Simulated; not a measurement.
Species: the neodymium ion Nd3+. Configuration: [Kr] 4d10 4f5 5p6 (not the ground configuration). Method: scalar-relativistic Kohn-Sham, LDA (Slater exchange, VWN5 correlation), spin-unpolarised, spherical densities, finite nucleus; Fermi nuclear charge, rms radius 4.9123 fm; computed with a radial shooting solver on a logarithmic mesh with Libxc functionals.

Radial electron density D(r) = 4 pi r^2 rho(r):

```
   r/bohr * D(r) (the largest magnitude, 104, reaches the edge; | marks zero)
 0.001271 | *
 0.001468 |  *
 0.001681 |   *
 0.001926 |    *
 0.002225 |     *
 0.002549 |      *
  0.00292 |        *
 0.003372 |          *
 0.003864 |            *
 0.004462 |               *
 0.005112 |                  *
 0.005857 |                     *
 0.006764 |                         *
 0.007749 |                            *
 0.008878 |                                *
  0.01025 |                                   *
  0.01175 |                                      *
  0.01357 |                                        *
  0.01554 |                                         *
  0.01781 |                                         *
  0.02057 |                                        *
  0.02356 |                                      *
  0.02721 |                                     *
  0.03117 |                                    *
  0.03572 |                                    *
  0.04125 |                                       *
  0.04726 |                                           *
  0.05414 |                                                *
  0.06253 |                                                    *
  0.07164 |                                                      *
  0.08273 |                                                     *
  0.09478 |                                                 *
   0.1086 |                                            *
   0.1254 |                                        *
   0.1437 |                                        *
   0.1646 |                                           *
   0.1901 |                                              *
   0.2178 |                                              *
   0.2515 |                                         *
   0.2882 |                                *
   0.3302 |                       *
   0.3813 |                  *
   0.4369 |                  *
   0.5045 |                    *
    0.578 |                     *
   0.6622 |                   *
   0.7648 |               *
   0.8762 |          *
    1.004 |       *
    1.159 |     *
    1.328 |    *
    1.534 |   *
    1.757 |  *
    2.013 | *
    2.325 |*
    2.664 |*
    3.052 *
    3.525 *
    4.038 *
    4.664 *
    5.343 *
```

D(r) has 4 maxima, at r = 0.0164, 0.0728, 0.204, 0.573 bohr, and minima at 0.0317, 0.135, 0.413 bohr, inside which lie 1.96, 11.15, 29.18 electrons.

Run time: the calculation behind this took 0.11 s of wall time on one thread (processor not recorded).
